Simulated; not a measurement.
AlMe2Br (C₂H₆AlBr). Charge 0, multiplicity 1. Geometry PBE0-D4/def2-SVP, basis def2-TZVP.

```tsv
run	HOMO (eV)	LUMO (eV)
A	-7.55	-0.99
B	-7.98	-0.60
C	-6.53	-1.55
D	-10.12	1.12
E	-6.82	-1.22
F	-6.67	-1.80
```

B3LYP takes the VWN-RPA correlation.

Q: The runs used B3LYP, LDA (SPW92), PBE, r2SCAN, r2SCAN0, ωB97X-V. Estimate which is which.

A: A B3LYP (20 % exact exchange); B r2SCAN0 (25 % exact exchange); C PBE (0 % exact exchange); D ωB97X-V (range-separated); E r2SCAN (0 % exact exchange); F LDA (SPW92) (0 % exact exchange). Exact exchange lowers occupied and raises empty levels; among semilocal functionals meta-GGAs tend to open the gap a little, and such runs are hard to tell apart. The gap grows from 4.87 eV (LDA (SPW92)) to 11.24 eV (ωB97X-V).

Run times: 6 timed runs behind this (inputs of 10 atoms) took 0.95 to 4.5 s of wall time each (median 2.4 s), on 4 threads of Intel Xeon Platinum 8488C. The hosts were shared with other jobs. The program was a development build.
